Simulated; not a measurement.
Task: The bohrium ion Bh5+, configuration [Rn] 5f14 6d2 (the NIST ground configuration). Method: scalar-relativistic Kohn-Sham, r2SCAN, spin-polarised, spherical densities, finite nucleus; open shells are filled with parallel spins first (spin-orbit coupling, left out, can overturn this in heavy ions); meta-GGA in the generalised Kohn-Sham scheme; Fermi nuclear charge, rms radius 5.97 fm (estimated from 0.836 A^(1/3) + 0.57 fm); computed with a radial shooting solver on a logarithmic mesh with Libxc functionals. Some entries of the table are withheld. Estimate them.

orbital  occ.  eigenvalue (hartree)  <1/r> (bohr^-1)
1s down     1             -6250.832            166.9
1s up       1             -6250.831            166.9
2s up       1             -1247.670            39.44
2s down     1             -1247.666            39.44
2p up       3             -967.3120            29.47
2p down     3             -967.3086            29.47
3s up       1             -332.0536            14.23
3s down     1             -332.0533            14.23
3p up       3             -256.5132            11.51
3p down     3             -256.5129            11.51
3d up       5             -205.9205            10.43
3d down     5             -205.9185            10.43
4s up       1             -93.98666            6.227
4s down     1             -93.98446            6.227
4p up       3             -69.43816            5.200
4p down     3             -69.43673            5.200
4d up       5             -50.07141            4.666
4d down     5             -50.06927            4.666
4f up       7             -31.43113            4.312
4f down     7             -31.42887            4.312
5s up       1             -24.64351            2.908
5s down     1             -24.63607            2.908
5p up       3             -16.65681            2.425
5p down     3             -16.65114            2.424
5d up       5              -9.76564            2.061
5d down     5              -9.76131            2.061
6s up       1              -5.70785            1.282
6s down     1              -5.68303            1.290
6p up       3              -3.68401           0.9993
6p down     3              -3.62508            1.011
5f up       7              -3.42009              (1)
5f down     7              -3.40725              (2)
6d up       2              -2.02614           0.7287
6d down     0              -1.93101           0.7367

Result: 
(1) 5f up <1/r> (bohr^-1): 1.582
(2) 5f down <1/r> (bohr^-1): 1.588

Timing: the run behind this took 0.29 s (wall time) on one thread (processor not recorded).
